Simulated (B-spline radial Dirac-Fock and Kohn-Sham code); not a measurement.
These are calculated numbers from a radial finite-basis atomic code; the model is Dirac-Fock energy differences between relaxed states, corrected for Breit and QED terms. Free atoms and ions in their tabulated ground configurations, energies from the vacuum level.

Question: Order these levels by binding energy, lowest first.
A. Ta²⁺ 4d5/2
B. Os⁴⁺ 5p1/2
C. Zn 3s
D. Ca⁴⁺ 3s
E. Dy⁴⁺ 5s
F. Np⁶⁺ 5d3/2

Answer: E (106.0 eV), D (108.3 eV), B (114.3 eV), C (149.9 eV), F (196.0 eV), A (255.2 eV).
